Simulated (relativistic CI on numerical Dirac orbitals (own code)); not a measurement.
**Pa82+: sensitivity of the levels to the model**

Base calculation: Dirac-Coulomb-Breit CI, separate exchange-only KLI orbitals for each configuration, model QED, unscaled Slater integrals.

Configurations in the expansion (outside the closed core 1s2): 2s2 2p5, 2s 2p6, 2s2 2p4 3s, 2s2 2p4 3p, 2p6 3s, 2s2 2p4 3d, 2p6 3p, 2p6 3d, 2s 2p5 3s, 2s 2p5 3p, 2s 2p5 3d, 2s2 2p4 4s, 2s2 2p4 4p, 2s2 2p4 4d, 2s2 2p4 4f, 2s2 2p3 3s2. Levels of other configurations are missing.

The lowest level and the first level of each name with at least 55 % of one term (blank where a level has no safe partner in the second run):

| Level | Base (eV) | Shift (eV) |
| --- | --- | --- |
| 2s2 2p5 2P°_3/2 | 0.0 | 0.0 |
| 2s2 2p5 2P°_1/2 | 3710.5 | -0.2 |
| 2s 2p6 2S_1/2 | 4384.7 | +0.6 |
| 2s2 2p4 3s 4P_5/2 | 12776.2 | -3.4 |
| 2s2 2p4 3s 2P_3/2 | 12791.1 | -3.4 |
| 2s2 2p4 3s 2S_1/2 | 12866.1 | -3.8 |
| 2s2 2p4 3p 2P°_1/2 | 13054.0 | -3.5 |
| 2s2 2p4 3p 4D°_7/2 | 14024.9 | -3.0 |
| 2s2 2p4 3d 2D_3/2 | 14302.8 | -3.9 |
| 2s2 2p4 3d 4F_9/2 | 14445.9 | -3.5 |
| 2s2 2p4 3d 2P_1/2 | 14465.2 | -3.4 |
| 2s2 2p4 3s 4P_3/2 | 16508.7 | -2.0 |
| 2s2 2p4 3s 2P_1/2 | 16521.6 | -2.0 |
| 2s2 2p4 3s 2D_5/2 | 16527.3 | -2.0 |

At this charge energies of transitions that change n are usually good to better than 1 %, and those within a shell (Δn = 0) to a few per cent.

(1) One thing was changed in a second run, which moved the levels as shown. Which?
A. configuration mixing switched off
B. QED terms removed
C. Breit term removed
D. P86 correlation estimate
E. one mean potential for all configurations

## Answers

(1) E. One mean potential for all configurations. One potential for all configurations removes the relaxation of the orbitals, which moves whole configurations and changes the integrals a little.

LS names give the leading component of a level, which can be under half, so a name can repeat, a term be missing and a line seem to break the LS rules.

Of two timed runs behind this, the shorter needed 0.56 s of wall time and the longer 0.71 s, on one thread (processor not recorded).
